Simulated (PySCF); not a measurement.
Job file and geometry (Å, from GFN2-xTB) of an NMR shielding run on SMILES [C]1(COC)=C(CF)[CH2][GeH2]1, C6H11FGeO, GIAO PBE0/pcSseg-1 NMR shielding, non-relativistic, gas phase (PySCF); density fitting, a coarse starting grid and PySCF grid level 2 are the driver's defaults:

```
$ OMP_NUM_THREADS=1 python probes_run.py task.json out

{"job": {"kind": "nmr", "xc": "PBE0", "basis": "pcSseg-1"}, "charge": 0, "multiplicity": 1}
C      3.345925     0.398450    -0.453302
O      1.981664     0.700636    -0.340807
C      1.150989    -0.432523    -0.217961
C     -0.224933     0.110149    -0.111854
C     -1.434708    -0.443166     0.005710
C     -1.803094    -1.887753     0.087630
F     -2.848074    -2.180874    -0.762404
C     -2.451539     0.675493     0.059361
Ge    -0.893789     1.946117    -0.092940
H      3.709449    -0.136552     0.433733
H      3.870051     1.347573    -0.544297
H      3.546225    -0.215381    -1.340788
H      1.262266    -1.089575    -1.097798
H      1.427726    -1.016686     0.676705
H     -0.966379    -2.533668    -0.199798
H     -2.148532    -2.150151     1.096598
H     -3.027421     0.680558     0.984646
H     -3.155155     0.637695    -0.771318
H     -0.766955     2.789356    -1.333458
H     -0.578864     2.810982     1.099910
```

Problem. Write the output of this run.

Solution. 
```
coarse grid: 76168 points
cycle   1  E = -2486.1320078808  dE =  5.160e-01  |g| = 1.101e+00  |ddm| = 4.263e+00
cycle   2  E = -2486.0159695503  dE =  1.160e-01  |g| = 1.336e+00  |ddm| = 1.716e+00
cycle   3  E = -2486.2645793654  dE = -2.486e-01  |g| = 1.669e-01  |ddm| = 1.152e+00
cycle   4  E = -2486.2686335150  dE = -4.054e-03  |g| = 7.065e-02  |ddm| = 1.451e-01
cycle   5  E = -2486.2692910849  dE = -6.576e-04  |g| = 1.522e-02  |ddm| = 6.553e-02
cycle   6  E = -2486.2693396027  dE = -4.852e-05  |g| = 6.670e-03  |ddm| = 2.110e-02
cycle   7  E = -2486.2693496938  dE = -1.009e-05  |g| = 1.287e-03  |ddm| = 6.575e-03
cycle   8  E = -2486.2693500481  dE = -3.543e-07  |g| = 4.725e-04  |ddm| = 1.546e-03
final grid: 162192 points
cycle   9  E = -2486.2693566687  dE = -1.200e-08  |g| = 6.604e-04  |ddm| = 2.734e-03
cycle  10  E = -2486.2693565366  dE =  1.321e-07  |g| = 1.010e-03  |ddm| = 1.475e-03
cycle  11  E = -2486.2693567624  dE = -2.259e-07  |g| = 9.872e-05  |ddm| = 8.972e-04
cycle  12  E = -2486.2693567647  dE = -2.310e-09  |g| = 1.351e-05  |ddm| = 9.943e-05
cycle  13  E = -2486.2693567648  dE = -3.001e-11  |g| = 6.959e-06  |ddm| = 1.949e-05
converged SCF energy = -2486.2693567648

GIAO shielding tensors (ppm)
atom      isotropic    diamagn.    paramagn.     s11        s22        s33       span
  0 C      126.717     241.620    -114.904     97.040     99.203    183.907     86.867
  1 O      306.776     399.204     -92.428    253.086    323.368    343.873     90.787
  2 C      114.539     248.888    -134.350     91.719     96.750    155.147     63.428
  3 C       29.662     258.579    -228.918    -45.480     30.432    104.033    149.512
  4 C       32.308     263.894    -231.586    -68.007     38.620    126.311    194.318
  5 C      103.634     241.260    -137.626     75.484     86.093    149.325     73.841
  6 F      422.694     467.548     -44.854    401.726    408.688    457.669     55.943
  7 C      165.225     253.226     -88.000    150.869    160.896    183.911     33.042
  8 Ge    1489.983    2756.154   -1266.172   1404.973   1505.669   1559.306    154.332
  9 H       28.373      28.020       0.353     24.609     25.784     34.727     10.118
 10 H       27.866      27.546       0.320     23.624     25.536     34.438     10.813
 11 H       28.336      27.803       0.533     24.582     25.729     34.698     10.117
 12 H       27.528      32.228      -4.700     23.726     27.724     31.134      7.408
 13 H       27.727      32.629      -4.901     23.781     28.138     31.263      7.482
 14 H       26.595      30.005      -3.409     22.077     27.551     30.157      8.080
 15 H       26.690      28.145      -1.455     22.881     27.139     30.051      7.170
 16 H       29.802      30.794      -0.992     25.793     27.524     36.089     10.296
 17 H       29.290      30.672      -1.382     25.326     27.450     35.094      9.768
 18 H       26.843      29.483      -2.640     21.065     21.620     37.844     16.779
 19 H       26.879      29.557      -2.678     21.147     21.656     37.833     16.686
```

Relativistic effects, spin–orbit coupling among them, are left out; they matter for Ge and for the light atoms bonded to it.

Size and cost of the density-fitted run: 232 basis functions, 100 s wall time on 1 thread of an Arm Neoverse N1, shared host; peak memory 0.98 GiB.
